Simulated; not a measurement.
Geometry optimisation, RKS PBE0/def2-SVP.

input.yaml

```yaml
crystal:
  periodic: [false, false, false]
  atoms:
    - { symbol: B, position_ang: [-0.06804, 1.67325, -0.31984] }
    - { symbol: Si, position_ang: [0.49472, -0.14837, -0.38509] }
    - { symbol: C, position_ang: [-0.23875, -1.48576, 0.53626] }
    - { symbol: F, position_ang: [-1.28973, -1.25766, 1.37616] }
    - { symbol: H, position_ang: [-0.96055, 1.99627, 0.36526] }
    - { symbol: H, position_ang: [0.45653, 2.50776, -0.95717] }
    - { symbol: H, position_ang: [1.58229, -0.75099, -1.16625] }
    - { symbol: H, position_ang: [0.02353, -2.5345, 0.55067] }
basis:
  gaussian: { orbitals: def2-SVP }
hamiltonian:
  xc: pbe0
relax:
  f_tol: 0.015
  max_steps: 40
output:
  orbitals: {}
```

Run as:

```bash
$ dft run input.yaml --threads 1 --pin off --max-ram 2048MiB --backend cpu --events-out ev --progress --plain --runs-dir out
```

Task: Where does it end, and by what steps?

Result: It converged. After 6 steps the energy has fallen by 0.127 eV; H5 moved furthest, 0.12 Å.

```tsv
step	energy less start (eV)	largest force component (eV/Å)	accepted
0	0.0000	1.638	yes
1	-0.1056	0.706	yes
2	-0.0933	0.596	no
3	-0.1268	0.087	yes
4	-0.1271	0.081	yes
5	-0.1273	0.024	yes
6	-0.1273	0.007	yes
```

```xyz
8
Properties=species:S:1:pos:R:3
B -0.070 1.654 -0.315
Si 0.537 -0.196 -0.409
C -0.271 -1.430 0.552
F -1.291 -1.190 1.360
H -0.997 1.900 0.417
H 0.444 2.541 -0.951
H 1.642 -0.784 -1.213
H 0.006 -2.495 0.559
```

Whether the end is a true minimum wasn't checked by a vibrational analysis.

Run time: 24 s on 1 thread of Arm Neoverse V1 (shared host), peak memory 0.15 GiB.
